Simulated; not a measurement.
`OC(F)[SiH2]S` + NH₃ → `N[SiH2]C(O)F` + H₂S  (ligand exchange at the Si–S bond)

Program: an electronic-structure code. Geometries: PBE0-D4/def2-TZVP. ΔE: electronic, gas phase. CCSD(T)/CBS adds triple-zeta CCSD(T) − MP2 to the extrapolated MP2 energy (def2 sets, frozen cores). This one scheme is used for every species. One conformer a species, not always the lowest.

```tsv
species	HF/CBS(def2) energy (Eh)
`OC(F)[SiH2]S`	-901.71430
NH₃	-56.22485
`N[SiH2]C(O)F`	-559.21864
H₂S	-398.72106
```

Q: Work out ΔE.

A: ΔE = (-559.21864) + (-398.72106) − (-901.71430) − (-56.22485) = -0.00055 Eh = -1.4 kJ/mol. CCSD(T)/CBS gives +10.3 kJ/mol.

Largest T1 diagnostic among the species: 0.012.

The D4 term adds +3.1 kJ/mol with B3LYP and +1.7 kJ/mol with PBE0; it sums over pairs of atoms, weighted by their polarisabilities, and B3LYP, whose exchange is more repulsive, gets the larger term. In def2-TZVPP, CCSD(T) changes the Hartree–Fock value by +8.4 kJ/mol (the triples alone add +2.4 kJ/mol) and MP2 changes it by +11.1 kJ/mol.

B3LYP here is the variant with VWN-RPA as its local correlation; programs differ in this.

Wall-clock times of runs on species here (3 to 11 atoms): PBE0-D4/def2-TZVPP single point (4 runs), 0.25 to 2.8 s each; CCSD(T)/def2-TZVPP single point (4 runs), 0.3 s to 3 min each. They ran on 2 to 4 threads of AMD EPYC 7R13 or Arm Neoverse V2 (where recorded). Some hosts were shared, and the program was a development build.
